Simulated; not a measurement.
A set of 12 reactions (group exchange), with CCSD(T)/CBS values in kJ/mol:

```csv
reaction,ΔE
`C[Se]C(F)(F)F` + `[F][GaH][Br]` → `C[Se][GaH][F]` + `FC(F)(F)Br`,47.1
`C[O][Ga]([NH2])[F]` + `CC(F)S` → `[NH2][Ga]([F])[SH]` + `COC(C)F`,-59.0
`C=C=C[SeH]` + `N=C(O)[SiH3]` → `N=C(O)[SiH2][SeH]` + `C=C=C`,-93.2
`OB[SiH2][AlH2]` + `BO` → `O[BH][AlH2]` + `OB[SiH3]`,53.7
`CC#CCF` + `C=C` → `C=CCC#CC` + H–F,-67.2
`BC=C1CC1` + `C[As](C)[SiH3]` → `B[As](C)[SiH3]` + `CC=C1CC1`,-6.5
`OC[SiH2]S` + `C=S` → `OCC=S` + `[SiH3]S`,-11.6
`C[Te]BF` + `C#C[SiH3]` → `C#C[SiH2][Te]C` + `BF`,-2.6
`C[Te]BF` + BH₃ → `B[Te]C` + `BF`,-32.4
`O[SiH2][Al]([OH])[OH]` + CH₄ → `[CH3][Al]([OH])[SiH2]O` + H₂O,148.6
`B[N](C)[GeH3]` + `CC=S` → `BC(C)=S` + `C[NH][GeH3]`,119.9
`FCBI` + CH₄ → `CBI` + `CF`,-4.7
```

Gas-phase electronic energies from the program, PBE0-D4/def2-TZVP geometries. CCSD(T)/CBS adds triple-zeta CCSD(T) − MP2 to the extrapolated MP2 energy (def2 sets, frozen cores). This one scheme is used for every species. DFT in def2-TZVPP. B3LYP here is the variant with VWN-RPA as its local correlation; programs differ in this. Elements past krypton have def2 core potentials. For As, Br, Ga, Ge, I, Se, Te outer-core shells are correlated without core-valence functions, which leaves a few kJ/mol of doubt a bond. Scalar relativity is left out up to krypton. Each species was taken in one conformer, which may not be the lowest. Close contacts that the SMILES don't draw, and that count in the energies: H···B 1.36 Å in `B[As](C)[SiH3]`; S···B 2.13 Å in `BC(C)=S`.

(1) Give the mean, mean absolute and largest difference (level minus CCSD(T)/CBS, kJ/mol) for: r2SCAN-D4, ωB97M-V, B2PLYP, r2SCAN, B3LYP, HF/def2-TZVPP, MP2/def2-TZVPP, SCS-MP2/def2-TZVPP, CCSD/def2-TZVPP, HF/def2-QZVPP, MP2/def2-QZVPP, HF/CBS(def2), MP2/CBS(def2), CCSD/CBS(def2). (Best estimate.)

The largest T1 diagnostic in the set is 0.019, for `BC(C)=S` (customary mark 0.02).

CCSD(T)/CBS is a level of theory with its own doubt, and the functionals carry their triple-zeta basis error, so these figures describe this set and don't rank the functionals.

Results:

(1) The calculation gave: 
```
             level  mean  mean absolute  largest
         r2SCAN-D4  -1.3            7.7    -19.1
           ωB97M-V   1.1            3.7     12.3
            B2PLYP   3.4            4.8     14.3
            r2SCAN  -1.0            8.0    -19.3
             B3LYP   4.2            7.2     24.6
     HF/def2-TZVPP  10.3           15.4     70.4
    MP2/def2-TZVPP   0.0            3.0     -8.0
SCS-MP2/def2-TZVPP   3.6            4.3     11.9
   CCSD/def2-TZVPP   3.4            4.2     12.9
     HF/def2-QZVPP  10.6           15.3     71.3
    MP2/def2-QZVPP  -1.1            3.5    -10.7
      HF/CBS(def2)  10.6           15.3     71.4
     MP2/CBS(def2)  -2.1            3.9    -12.6
    CCSD/CBS(def2)   1.4            2.5      8.8
```

Wall times of runs on species here (2 to 14 atoms): PBE0-D4/def2-TZVPP single point (45 runs), 0.15 to 7 s each on 2 to 4 threads; B97M-V/def2-TZVPP single point (35 runs), 0.45 to 17 s each on 2 to 4 threads; wB97M-V/def2-TZVPP single point (45 runs), 0.55 to 20 s each on 2 to 4 threads; MP2/def2-QZVPP single point (33 runs), 3.4 to 76 s each on 2 to 4 threads, plus one NVIDIA H100 GPU for 2 of the runs; PBE0-D4/def2-TZVP relaxation (45 runs), 0.76 s to 2 min each on 2 to 4 threads, plus one NVIDIA H100 GPU for 2 of the runs; PBE0-D4/def2-TZVP vibrational analysis (35 runs), 0.8 s to 4.5 min each on 2 to 4 threads, plus one NVIDIA H100 GPU for one of the runs. They ran on various AMD EPYC, Arm Neoverse and Intel Xeon processors (where recorded). Some hosts and some GPUs were shared, and the program was a development build.
